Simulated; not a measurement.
1,2-elimination

Start structure (BHBrOF, closed shell), relaxed at PBE0-D4/def2-TZVP:

B1  (-0.072, 0.091, 0.372)
Br2  (1.238, -1.315, 0.552)
O3  (-0.508, 0.517, -0.821)
H4  (-0.110, 0.060, -1.566)
F5  (-0.548, 0.647, 1.463)
(Å)

The step: BHBrOF ([OH][B]([F])[Br]) → BOF + HBr; bonds formed: Br2–H4; bonds broken: B1–Br2, O3–H4. Computed with an electronic-structure code (basis: def2-TZVPP and def2-QZVPP); correlated methods freeze the cores. Filled d shells of the heavier atoms are correlated. The def2 sets are not built for correlating such inner shells, so the correlated values are less sure here. Extrapolation: Hartree–Fock as exp(−7.88 √X), correlation as X^−2.97. Energies below are by CCSD(T) at an estimated basis limit (MP2 extrapolated from triple and quadruple zeta, plus CCSD(T) − MP2 in triple zeta).

(1) What are the electronic barrier and the energy of the step, from the start structure to the end structure? (An estimate is asked for; the value comes from the calculation.)

T1 diagnostic: at most 0.013.

## Answers

(1) Computed: Barrier 228.5 kJ/mol; step energy 167.5 kJ/mol (uphill); reverse barrier, their difference, 61.0 kJ/mol. Barrier and step energy count from the start structure, the reverse barrier from the end structure.

The saddle point: One imaginary mode of 960i cm⁻¹.
| pair | start (Å) | saddle (Å) | end (Å) |
| --- | --- | --- | --- |
| Br2–H4 | 2.86 | 1.59 | 1.43 |
| B1–Br2 | 1.93 | 2.50 | 4.46 |
| O3–H4 | 0.96 | 1.42 | 1.96 |

Zero-point energy (harmonic, PBE0-D4): ZPE is 59.8 kJ/mol at the start and 39.9 kJ/mol at the saddle, so the barrier goes from 228.5 to 208.6 kJ/mol.

First-order rate constant out of the start structure at 498 K by transition-state theory, with harmonic vibrational free energies alone and no tunnelling: ΔA‡ = 206.9 kJ/mol, so k = (kB T/h) exp(−ΔA‡/kB T) ≈ 10^-9 s⁻¹ (an order of magnitude at best: rotation, the number of equivalent paths and anharmonicity are left out).

Labels in which every atom is bracketed show which atoms are joined, not bond orders.

For scale, one of the runs: CCSD(T)/def2-TZVPP, 155 basis functions, launched by `dft run in.yaml --threads 2 --pin off --events-out ev --progress --plain --max-ram 4352MiB`. Time: 45 s of wall clock on 2 CPU threads of an Arm Neoverse V2; the host was shared. Peak host memory: 1.2 GiB.
